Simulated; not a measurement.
Results at the PBE0-D4/def2-TZVP geometry: size of the dipole moment (B3LYP/def2-TZVPP) 1.58 D; HOMO energy (PBE0/def2-TZVPP) -8.39 eV; LUMO energy (ωB97M-V/def2-TZVPP) 1.76 eV.

Each molecule was computed in one conformer, which needn't be the lowest.

Question: Which molecule gave them?
A. `[SiH3][NH][SnH3]`
B. `C#C[SiH2][SiH2]C`
C. `O[SiH](Cl)CCl`
D. `O=C[Si](F)(F)[SiH3]`

Answer: C. The others give `O=C[Si](F)(F)[SiH3]`: 0.47, -7.46, 0.09; `[SiH3][NH][SnH3]`: 1.33, -7.15, 1.04; `C#C[SiH2][SiH2]C`: 1.08, -7.65, 1.59.

B3LYP here is the variant with VWN-RPA as its local correlation; programs differ in this.

Wall time of a run on species here: PBE0-D4/def2-TZVP vibrational analysis, 3.2 min. It ran on 2 threads of Arm Neoverse V1. Shared host; development build.
